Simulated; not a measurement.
Fr3+, 84 electrons, occupied as [Xe] 4f14 5d9 6s2 6p4 7p1 (not the ground configuration).

Method: Dirac Kohn-Sham, PW91, spin-unpolarised, spherical densities, point nucleus; open shells are shared between the two j in proportion to 2j + 1; computed with a radial shooting solver on a logarithmic mesh with Libxc functionals.

Energy parts (hartree):
total: -24325.9492
kinetic: 29028.8133
electron-nucleus: -62016.7954
Hartree: 9095.5588
exchange-correlation: -433.5259

Orbitals (lengths in bohr, moments of r in powers of bohr; <r^-3> diverges for s and p1/2; r(max) is where P^2 peaks):
orbital,occ.,eigenvalue (hartree),<r^-3>,<1/r>,r(max),small-component weight
1s1/2,2,-3721.279,-,111.6,0.008939,1.12e-01
2s1/2,2,-681.3250,-,27.89,0.05273,2.61e-02
2p1/2,2,-655.6952,-,27.80,0.03815,2.62e-02
2p3/2,4,-548.7199,28880,21.37,0.04646,2.26e-02
3s1/2,2,-169.1809,-,10.19,0.1485,8.88e-03
3p1/2,2,-157.5843,-,10.09,0.1380,8.83e-03
3p3/2,4,-133.3084,6992,8.399,0.1546,7.78e-03
3d3/2,4,-114.6242,1236,8.301,0.1195,7.67e-03
3d5/2,6,-109.5679,980.9,7.941,0.1239,7.40e-03
4s1/2,2,-42.07565,-,4.351,0.3320,3.14e-03
4p1/2,2,-36.95036,-,4.239,0.3287,3.04e-03
4p3/2,4,-30.80651,1783,3.655,0.3617,2.64e-03
4d3/2,4,-22.55190,291.2,3.468,0.3508,2.43e-03
4d5/2,6,-21.40915,225.3,3.342,0.3605,2.33e-03
4f5/2,6,-10.61711,52.99,3.045,0.3120,1.98e-03
4f7/2,8,-10.33663,49.92,2.998,0.3164,1.94e-03
5s1/2,2,-9.60125,-,1.882,0.7038,9.41e-04
5p1/2,2,-7.71304,-,1.768,0.7297,8.52e-04
5p3/2,4,-6.37823,385.5,1.557,0.8020,7.22e-04
5d3/2,3.6,-3.63824,49.45,1.324,0.8868,5.44e-04
5d5/2,5.4,-3.44756,37.78,1.280,0.9118,5.16e-04
6s1/2,2,-2.26675,-,0.7954,1.532,2.26e-04
6p1/2,1.33333,-1.73413,-,0.7074,1.682,1.83e-04
6p3/2,2.66667,-1.50281,66.57,0.6318,1.857,1.53e-04
7p1/2,0.333333,-0.65151,-,0.3170,3.846,4.67e-05
7p3/2,0.666667,-0.59999,15.33,0.2930,4.166,4.15e-05

The highest occupied level is 7p3/2 at -16.326 eV. Summed over all electrons, <r^2> = 66.11 bohr^2, which gives a Langevin (diamagnetic) susceptibility term of -52.4 x 10^-6 cm^3/mol.

Timing: the run behind this needed 0.27 s (wall time) on one thread of Intel Xeon Platinum 8375C. The host was shared with other jobs.
